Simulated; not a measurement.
Calculated with an electronic-structure code (gas phase, PBE0-D4/def2-TZVP geometries, no zero-point term in ΔE). CCSD(T)/CBS adds triple-zeta CCSD(T) − MP2 to the extrapolated MP2 energy (def2 sets, frozen cores). This one scheme is used for every species. DFT in def2-TZVPP. One conformer a species, not always the lowest.

Reaction (ligand exchange at the Al–C bond): `[SiH3]O[CH2][AlH][Cl]` + `N=C=O` → `O=C=[N][AlH][Cl]` + `CO[SiH3]`

`[SiH3]O[CH2][AlH][Cl]`:

```xyz
11

Si    0.039    0.599   -1.477
O     0.115   -0.971   -1.060
C     0.458   -1.190    0.334
Al   -0.578    0.129    1.418
Cl    0.472    1.369    2.767
H     1.351    1.268   -1.648
H    -0.591    1.290   -0.258
H    -0.842    0.798   -2.646
H     0.181   -2.222    0.565
H     1.544   -1.118    0.459
H    -2.149    0.047    1.546
```

`N=C=O`:

Cartesian coordinates in Å:
```
N -0.417 0.556 -0.322
C 0.060 -0.301 0.384
O 0.413 -1.096 1.153
H -0.055 0.841 -1.215
```

`O=C=[N][AlH][Cl]`:

```xyz
6

O    -1.876    2.089    0.855
C    -1.186    1.230    0.478
N    -0.489    0.341    0.084
Al    0.673   -0.884   -0.398
Cl    2.624   -0.711    0.312
H     0.255   -2.065   -1.331
```

`CO[SiH3]`:

```xyz
9

C    -0.663    0.184    1.175
O     0.108    0.775    0.155
Si    0.665   -0.078   -1.133
H    -1.597   -0.234    0.782
H    -0.910    0.954    1.907
H    -0.111   -0.615    1.685
H     1.418    0.878   -1.976
H    -0.463   -0.674   -1.903
H     1.554   -1.190   -0.690
```

```tsv
level	ΔE (kJ/mol)
PBE-D4	-136.4
PBE	-141.1
r2SCAN	-152.9
MP2/def2-QZVPP	-162.5
```

(1) What does CCSD(T)/CBS give? (Estimate.)

Largest T1 diagnostic among the species: 0.018.

## Answers

(1) Computed: -156.9 kJ/mol. The listed levels differ from it by 20.5, 15.8, 4.0, -5.6 kJ/mol.

The D4 term adds +7.5 kJ/mol with B3LYP and +4.2 kJ/mol with PBE0; it sums over pairs of atoms, weighted by their polarisabilities, and B3LYP, whose exchange is more repulsive, gets the larger term. In def2-TZVPP, CCSD(T) changes the Hartree–Fock value by +42.5 kJ/mol (the triples alone add +6.7 kJ/mol) and MP2 changes it by +37.9 kJ/mol.

B3LYP here is the variant with VWN-RPA as its local correlation; programs differ in this.

CCSD(T)/CBS has its own doubt, a few kJ/mol and more with outer-core shells, so smaller differences from it don't rank the levels.

Wall-clock times of runs on species here (4 to 11 atoms): PBE-D4/def2-TZVPP single point (4 runs), 1.2 to 3.1 s each on 2 to 4 threads; PBE0-D4/def2-TZVPP single point (4 runs), 1.1 to 3.3 s each on 2 to 4 threads; MP2/def2-QZVPP single point (3 runs), 16 to 20 s each on 2 to 4 threads; PBE0-D4/def2-TZVP relaxation (4 runs), 13 to 42 s each on 2 to 4 threads; CCSD(T)/def2-TZVPP single point (4 runs), 3.2 s to 2.3 min each on 2 to 4 threads; PBE0-D4/def2-TZVP vibrational analysis (3 runs), 16 s to 1.8 min each on 2 threads. The processor was Arm Neoverse V2 (where recorded). Some hosts were shared, and the program was a development build.
